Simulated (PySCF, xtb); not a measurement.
ethenoxy(silyl)silane (C₂H₈OSi₂), SMILES C=CO[SiH2][SiH3].

GFN2-xTB (xtb 6.7.1) at its own geometry gives an orbital gap of 4.27 eV and a dipole moment of 0.43 D.

The structure is a stationary point at PBE0-D3(BJ)/def2-SVP. The values are those of a single conformer.

Task: What does PySCF with M06-2X/def2-TZVP give? (Estimate from the structure and the level; the computed values follow.)

Result: gap 8.65 eV (levels -8.21 and 0.44 eV), dipole 0.48 D.
